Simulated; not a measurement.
# Abstraction of Cl: CHBr2Cl + MgCl → CHBr2 + MgCl2

Species: CHBr2Cl (chlorodibromomethane) `ClC(Br)Br`, singlet; MgCl, doublet; CHBr2 `Br[CH]Br`, doublet; MgCl2 `[Cl][Mg][Cl]`, singlet. A radical takes Cl: the energy is the difference in strength between the C–Cl bond broken and the Mg–Cl bond made.

Shapes, held fixed at every level: PBE0-D4/def2-TZVP. Programs: an electronic-structure code. The zero-point and thermal change to 298 K, harmonic and unscaled (PBE0-D4/def2-TZVP), is -4.6 kJ/mol.

(1) Estimate ΔH(298 K) of this reaction.

Answers

(1) The highest level, CCSD(T)/def2-TZVPP, gives ΔH(298 K) = -146.1 kJ/mol; the levels span -159.6 to -111.2. The column of differences is taken from that level and isn't an error. No measured value is set beside it here. Open shells run unrestricted. Relativity is left out for Br. Outer-core shells of Br, Mg are correlated in most correlated rows, in sets that cover them unevenly.

```json
{"level": "MP2/def2-TZVPP", "kind": "perturbation theory", "ΔH(298 K) (kJ/mol)": "-126.3", "less CCSD(T)/def2-TZVPP": "+19.8"}
{"level": "SPW92/def2-TZVPP", "kind": "LDA", "ΔH(298 K) (kJ/mol)": "-111.2", "less CCSD(T)/def2-TZVPP": "+34.9"}
{"level": "r2SCAN-D4/def2-TZVPP", "kind": "meta-GGA", "ΔH(298 K) (kJ/mol)": "-159.6", "less CCSD(T)/def2-TZVPP": "-13.5"}
{"level": "PBE0-D4/def2-TZVPP", "kind": "global hybrid", "ΔH(298 K) (kJ/mol)": "-142.2", "less CCSD(T)/def2-TZVPP": "+3.9"}
{"level": "B2PLYP/def2-TZVPP", "kind": "double hybrid", "ΔH(298 K) (kJ/mol)": "-154.2", "less CCSD(T)/def2-TZVPP": "-8.1"}
{"level": "CCSD/def2-TZVPP", "kind": "coupled cluster or CI", "ΔH(298 K) (kJ/mol)": "-154.5", "less CCSD(T)/def2-TZVPP": "-8.4"}
{"level": "CCSD(T)/def2-TZVPP", "kind": "coupled cluster or CI", "ΔH(298 K) (kJ/mol)": "-146.1", "less CCSD(T)/def2-TZVPP": "0.0"}
```

Cost: 24 timed runs behind this (inputs of 2 to 5 atoms) needed 0.3 to 70 s of wall time each (median 2.5 s), on 2 to 4 threads of Arm Neoverse V1 (where recorded). Of these: PBE0-D4/def2-TZVPP single point (4 runs), 0.65 to 5.5 s each; r2SCAN-D4/def2-TZVPP single point (4 runs), 1.2 to 10 s each; CCSD(T)/def2-TZVPP single point (4 runs), 1.7 to 70 s each; PBE0-D4/def2-TZVP vibrational analysis (4 runs), 5.5 to 63 s each. The times give a sense of scale, and aren't a controlled comparison. Some hosts were shared with other jobs. The program was a development build.
